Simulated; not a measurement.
One start relaxed at several levels (unnamed code in cc-pVDZ; correlated levels with the program's default frozen cores; the program runs unrestricted): [BH3]+, start shape: pyramidal, angles summing to 284°.

```xyz
4

B      0.0000     0.0000     0.4592
H      0.9799     0.0000    -0.1531
H     -0.4899     0.8486    -0.1531
H     -0.4899    -0.8486    -0.1531
```
Charge +1, spin multiplicity 2.

FCI started from a stationary point reached with frozen-core CCSD(T)/cc-pVDZ. Saddle points are followed down their imaginary modes. Bonds are judged by distance (1.2 times the sum of covalent radii, 1.32 for bridging hydrogen, 1.5 where pieces are held stiffly; atoms across a flat four-ring of two O, N, S or halogen bridges, and doubly bridged s-block atoms, are not joined).

The multiplicity alone is fixed; the levels may sit in different spatial states.

```json
[
 {"level": "HF", "first stationary point": "minimum", "lowering from it (kcal/mol)": "0.0", "final structure": "same bonds, planar with angles of 71°, 144° and 144°", "point group": "C2v", "B–H bonds (Å)": "1.174 to 1.277", "lowest mode (cm⁻¹)": "481", "rough cost (core-s, shared machine)": "6"},
 {"level": "PBE", "first stationary point": "first-order saddle, 560i cm⁻¹", "lowering from it (kcal/mol)": "3.0", "final structure": "same bonds, planar with angles of 69°, 145° and 145°", "point group": "C2v", "B–H bonds (Å)": "1.194 to 1.298", "lowest mode (cm⁻¹)": "461", "rough cost (core-s, shared machine)": "20"},
 {"level": "MP2", "first stationary point": "minimum", "lowering from it (kcal/mol)": "0.0", "final structure": "same bonds, planar with angles of 69°, 146° and 146°", "point group": "C2v", "B–H bonds (Å)": "1.182 to 1.280", "lowest mode (cm⁻¹)": "600", "rough cost (core-s, shared machine)": "7"},
 {"level": "CCSD(T)", "first stationary point": "minimum", "lowering from it (kcal/mol)": "0.0", "final structure": "same bonds, planar with angles of 69°, 145° and 145°", "point group": "C2v", "B–H bonds (Å)": "1.187 to 1.287", "lowest mode (cm⁻¹)": "574", "rough cost (core-s, shared machine)": "40"},
 {"level": "FCI", "first stationary point": "minimum", "lowering from it (kcal/mol)": "0.0", "final structure": "same bonds, planar with angles of 69°, 145° and 145°", "point group": "C2v", "B–H bonds (Å)": "…", "lowest mode (cm⁻¹)": "…", "rough cost (core-s, shared machine)": "300 (from a pre-relaxed start)"}
]
```

Problem. Estimate the withheld FCI entries.

Solution. 
- FCI, B–H bonds (Å): 1.188 to 1.287
- FCI, lowest mode (cm⁻¹): 572

HF: Another start of this set ends 0.37 kcal/mol lower at this level (T-shaped; that end against this one: B–H 1.18/1.58 against 1.17/1.28 Å; sorted bond angles differing by up to 45°, perhaps another electronic state; C2v).
HF: At the end point <S²> = 0.76.
PBE: At the end point <S²> = 0.75.
MP2, CCSD(T): At the end point <S²> of the reference = 0.76.
FCI: Full CI is exact only within this basis and frozen core, and gives the lowest state of the symmetry of its starting determinant.
